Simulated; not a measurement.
A set of 12 reactions (group exchange), with CCSD(T)/CBS values in kJ/mol:

| reaction | ΔE |
| --- | --- |
| `C[SiH2]Br` + `CCSS` → `C[SiH2]CSS` + `CBr` | 125.7 |
| `N#CC1CC1` + `C[Se]C` → `C[Se]CC#N` + `C1CC1` | 12.8 |
| `CBCO` + `BC` → `BCCBC` + H₂O | -49.0 |
| `[F][GeH]1[CH2][O]1` + SiH₄ → `[SiH3][GeH]1[CH2][O]1` + H–F | 19.6 |
| `CC(C)[SiH3]` + `[NH2][AlH][CH2]Cl` → `[NH2][AlH][CH]([SiH3])Cl` + `CCC` | -15.8 |
| `C[Si](F)(F)[SiH3]` + `N=C(O)S` → `C[Si](F)([SiH3])S` + `N=C(O)F` | 92.6 |
| `O[SiH](F)[S][GeH3]` + `N=C=C[SiH3]` → `N=C=C[SiH2][GeH3]` + `O[SiH](F)S` | 32.6 |
| `CCNBN` + `[BH2][GeH2][SiH3]` → `C[BH][GeH2][SiH3]` + `CNBN` | -44.4 |
| `[SeH][SiH]1BC1` + `[SiH3]Cl` → `Cl[SiH2][SeH]` + `B1C[SiH2]1` | 13.4 |
| `[NH2][AlH][CH2][SiH2]Cl` + `N=CO` → `N=C(O)C[SiH2]Cl` + `[NH2][AlH2]` | 42.7 |
| `O[SiH2]N[Si](O)(Cl)Cl` + `C=CC#N` → `C=C[Si](O)(Cl)Cl` + `N#CN[SiH2]O` | 108.9 |
| `FCO[SiH2][SiH3]` + `BC=C` → `C=CB[SiH2][SiH3]` + `OCF` | 81.3 |

Calculated with an electronic-structure code (gas phase, PBE0-D4/def2-TZVP geometries, no zero-point term in ΔE). CBS: MP2 limit from def2 TZ/QZ plus the TZ coupled-cluster correction, frozen cores. This one scheme is used for every species. DFT in def2-TZVPP. B3LYP here is the variant with VWN-RPA as its local correlation; programs differ in this. For Br, Ge, Se outer-core shells are correlated without core-valence functions, which leaves a few kJ/mol of doubt a bond. Scalar relativity is left out up to krypton. Each species was taken in one conformer, which may not be the lowest. Close contacts that the SMILES don't draw, and that count in the energies: Cl···Al 2.70 Å in `[NH2][AlH][CH2]Cl`.

(1) Give the mean, mean absolute and largest difference (level minus CCSD(T)/CBS, kJ/mol) for: B3LYP-D4, ωB97X-V, B2PLYP, r2SCAN, PBE0, HF/def2-TZVPP, MP2/def2-TZVPP, SCS-MP2/def2-TZVPP, CCSD/def2-TZVPP, HF/def2-QZVPP, MP2/def2-QZVPP, SCS-MP2/def2-QZVPP, HF/CBS(def2), MP2/CBS(def2). (Best estimate.)

The largest T1 diagnostic in the set is 0.015, for `[SiH3][GeH]1[CH2][O]1` (customary mark 0.02).

CCSD(T)/CBS is a level of theory with its own doubt, and the functionals carry their triple-zeta basis error, so these figures describe this set and don't rank the functionals.

## Answers

(1) The program gave:
```json
{"level": "B3LYP-D4", "mean": "0.1", "mean absolute": "4.3", "largest": "14.7"}
{"level": "ωB97X-V", "mean": "0.3", "mean absolute": "5.7", "largest": "16.9"}
{"level": "B2PLYP", "mean": "2.0", "mean absolute": "4.2", "largest": "15.2"}
{"level": "r2SCAN", "mean": "-0.3", "mean absolute": "5.1", "largest": "12.8"}
{"level": "PBE0", "mean": "-3.6", "mean absolute": "6.6", "largest": "-16.2"}
{"level": "HF/def2-TZVPP", "mean": "7.4", "mean absolute": "13.0", "largest": "38.9"}
{"level": "MP2/def2-TZVPP", "mean": "1.2", "mean absolute": "2.4", "largest": "6.4"}
{"level": "SCS-MP2/def2-TZVPP", "mean": "3.0", "mean absolute": "4.2", "largest": "16.2"}
{"level": "CCSD/def2-TZVPP", "mean": "0.9", "mean absolute": "3.0", "largest": "11.0"}
{"level": "HF/def2-QZVPP", "mean": "8.1", "mean absolute": "13.1", "largest": "41.6"}
{"level": "MP2/def2-QZVPP", "mean": "1.4", "mean absolute": "2.7", "largest": "-6.7"}
{"level": "SCS-MP2/def2-QZVPP", "mean": "3.2", "mean absolute": "3.7", "largest": "13.6"}
{"level": "HF/CBS(def2)", "mean": "8.2", "mean absolute": "13.2", "largest": "41.9"}
{"level": "MP2/CBS(def2)", "mean": "1.1", "mean absolute": "3.1", "largest": "-8.0"}
```

Wall times of runs on species here (2 to 15 atoms): PBE0-D4/def2-TZVPP single point (48 runs), 0.15 to 12 s each on 2 to 4 threads, plus one NVIDIA H100 GPU for 3 of the runs; B3LYP-D4/def2-TZVPP single point (48 runs), 0.25 to 10 s each on 2 to 4 threads, plus one NVIDIA H100 GPU for 3 of the runs; CCSD(T)/def2-QZVPP single point (8 runs), 0.75 s to 9.2 min each on 2 threads, plus one NVIDIA H100 GPU for 2 of the runs; MP2/def2-QZVPP single point (40 runs), 4.3 to 47 s each on 2 to 4 threads, plus one NVIDIA H100 GPU for 3 of the runs; CCSD(T)/def2-TZVPP single point (48 runs), 0.25 s to 16 min each on 2 to 4 threads, plus one NVIDIA H100 GPU for 3 of the runs; PBE0-D4/def2-TZVP vibrational analysis (35 runs), 0.8 s to 3.6 min each on 2 to 4 threads, plus one NVIDIA H100 GPU for one of the runs. They ran on various AMD EPYC, Arm Neoverse and Intel Xeon processors (where recorded). Some hosts and some GPUs were shared, and the program was a development build.
